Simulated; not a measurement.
Species: Ir52+. Configuration: [Ne] 3s2 3p5.75 3d7 4f0.25 (fractional occupations, a model configuration).

Calculated with a radial shooting solver on a logarithmic mesh with Libxc functionals: scalar-relativistic Kohn-Sham, SCAN, spin-polarised, spherical densities, finite nucleus; open shells are filled with parallel spins first (spin-orbit coupling, left out, can overturn this in heavy ions); meta-GGA in the generalised Kohn-Sham scheme; Fermi nuclear charge, rms radius 5.4032 fm.

Energy parts (hartree):
part                       energy
total                 -15514.9651
kinetic                17462.2373
electron-nucleus      -35175.2342
Hartree                 2427.8727
exchange-correlation    -229.8408

Orbitals (lengths in bohr, moments of r in powers of bohr; <r^-3> diverges for s and p1/2; r(max) is where P^2 peaks):
orbital  occ.  eigenvalue (hartree)  <r^-3>      <r^2>   r(max)  <1/r>
1s up       1             -2917.184       -  0.0004195  0.01082  92.17
1s down     1             -2917.127       -  0.0004195  0.01082  92.17
2s up       1             -605.3264       -   0.006360  0.06214  21.70
2s down     1             -604.7296       -   0.006353  0.06212  21.71
2p up       3             -541.1962   23240   0.005306  0.05126  19.43
2p down     3             -540.6711   23280   0.005298  0.05123  19.44
3s up       1             -220.1155       -    0.03849   0.1720  8.354
3s down     1             -219.2173       -    0.03862   0.1721  8.332
3p up       3             -201.0646    5768    0.03863   0.1699  7.693
3p down  2.75             -200.1602    5737    0.03877   0.1701  7.674
3d up       5             -181.9131   737.0    0.03105   0.1370  7.251
3d down     2             -180.8603   735.6    0.03117   0.1371  7.242
4f up    0.25             -89.34171   71.91     0.1142   0.2821  3.560

The highest occupied level is 4f up at -2431.1 eV. The spin density at the nucleus is -33.0 e/bohr^3 (1s -24.6, 2s -162.7, 3s 154.3). Summed over all electrons, <r^2> = 0.5911 bohr^2, which gives a Langevin (diamagnetic) susceptibility term of -0.468 x 10^-6 cm^3/mol. The density falls to 0.001 e/bohr^3 at r = 0.74 bohr. The electron density at the nucleus is 1.938e+06 e/bohr^3 (large components only). Spin moment in Bohr magnetons: 3.5.

Empty levels of this run are not shown, since the potential may be unsettled where no density lies.

Run time: the calculation behind this took 0.15 s (wall time) on one thread (processor not recorded).
